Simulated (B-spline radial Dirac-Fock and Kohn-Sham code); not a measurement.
## Auger decay of the 3s hole in Bk⁴⁺

System: berkelium as Bk⁴⁺, configuration 1s2 2s2 2p6 3s2 3p6 3d10 4s2 4p6 4d10 4f14 5s2 5p6 5d10 5f7 6s2 6p6, inside a Watson sphere of charge -4 and radius 2.2 Å (a model of the Madelung potential; inside it an electron's potential energy is raised by 26.2 eV).

Input file task.json (cfg lists n, l and occupation; rrms is the nuclear radius in fm):

```json
{"items": [{
  "Z": 97,
  "q": 4,
  "cfg": [[1, 0, 2], [2, 0, 2], [2, 1, 6], [3, 0, 2], [3, 1, 6], [3, 2, 10], [4, 0, 2], [4, 1, 6], [4, 2, 10], [4, 3, 14], [5, 0, 2], [5, 1, 6], [5, 2, 10], [5, 3, 7], [6, 0, 2], [6, 1, 6]],
  "A": 247,
  "rrms": 5.8153,
  "watson": [-4, 2.2],
  "do": ["binding", "quiet", "decay"],
  "holes": ["K", "L1", "L2", "L3", "M1", "M2", "M3", "M4", "M5", "N1", "N2", "N3", "N4", "N5", "N6", "N7"]
}]}
```

Run with: `python xray_run.py task.json out`

Calculated with a radial finite-basis atomic code, using one-electron (LDA, Dirac) transition rates at Dirac-Fock energies. Kinetic energies are configuration averages from the vacuum level; the two-hole energies are estimated from single-hole states.

```csv
transition,kinetic energy (eV),width (meV),share (%)
M1-M2O2,21.86,371,1.9
M1-M2O3,101.7,407,2.0
M1-M2O5,231.9,297,1.5
M1-M3N3,237.1,689,3.4
M1-M4N1,359.0,547,2.7
M1-M5N1,585.0,736,3.7
M1-M3N5,587.8,522,2.6
M1-M3N6,975.6,4300,21.5
M1-M3N7,992.1,5130,25.6
M1-M5N3,1091.0,257,1.3
M1-M3O1,1106.0,235,1.2
M1-M3O2,1183.8,247,1.2
M1-M5N4,1383.8,253,1.3
M1-M5N5,1443.3,334,1.7
M1-M5N6,1830.8,257,1.3
M1-M5N7,1848.3,374,1.9
```

Coster-Kronig rates are the weakest part of this model and often come out 1.5 to 2.5 times too large. The listed channels hold 75 % of the non-radiative rate. Summed by principal shells, of 20.0 eV in all: MMN 73.6 %, MMO 15.6 %, MNN 6.5 %, MNO 1.9 %, MMP 1.9 %, MNP 0.2 %.
